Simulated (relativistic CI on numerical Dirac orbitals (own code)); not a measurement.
Slater and spin-orbit integrals, Np43+

Computed by Dirac-Coulomb-Breit CI, orbitals from a KLI potential per configuration, QED by a radiative potential, unscaled Slater integrals (own radial code, finite nucleus).

Slater integrals F^k, G^k are unscaled and averaged over j, outside the closed core [Ar] 3d10; ζ comes from projecting the Hamiltonian with its Breit term on Σ l·s of the shell.

- 4s²4p⁶4d¹⁰4f⁴: F^2(4f,4f) = 353320, F^4(4f,4f) = 231490, F^6(4f,4f) = 169680, ζ(4f) = 34935 cm⁻¹; <r>(4f) = 0.3003, <r^2>(4f) = 0.1026 (bohr units).
- 4s²4p⁶4d¹⁰4f³5s: F^2(4f,4f) = 355800, F^4(4f,4f) = 233210, F^6(4f,4f) = 170970, ζ(4f) = 35503, G^3(4f,5s) = 45820 cm⁻¹; <r>(4f) = 0.2986, <r^2>(4f) = 0.1014, <r>(5s) = 0.5383, <r^2>(5s) = 0.3236 (bohr units).
- 4s²4p⁵4d¹⁰4f⁵: ζ(4p) = 1.4995e+06, F^2(4f,4f) = 352770, F^4(4f,4f) = 231110, F^6(4f,4f) = 169390, F^2(4p,4f) = 319080, G^2(4p,4f) = 253140, G^4(4p,4f) = 185630, ζ(4f) = 34596 cm⁻¹; <r>(4p) = 0.3172, <r^2>(4p) = 0.1144, <r>(4f) = 0.3007, <r^2>(4f) = 0.1029 (bohr units).

Averages of the first 10 configurations, taken without configuration mixing, which lowers the lowest level and can move excited configurations by several eV; other configurations of the list can lie among them:

```tsv
Configuration	Parity	States	Average energy above the lowest level (eV)
4s²4p⁶4d¹⁰4f⁴	even	1001	45.0
4s²4p⁶4d¹⁰4f³5s	odd	728	427.6
4s²4p⁵4d¹⁰4f⁵	even	12012	787.8
4s²4p⁶4d¹⁰4f²5s²	even	91	826.0
4s4p⁶4d¹⁰4f⁵	odd	4004	1143.7
4s²4p⁶4d¹⁰4f²5s5p	odd	1092	968.6
4s²4p⁶4d¹⁰4f³5d	odd	3640	739.5
4s²4p⁶4d¹⁰4f²5p²	even	1365	1119.3
4s²4p⁶4d⁹4f³5s²	odd	3640	1166.8
4s²4p⁶4d¹⁰4f³6s	odd	728	1045.8
```

Time and hardware: the calculation behind this took 2.2 s of wall time on one thread (processor not recorded).
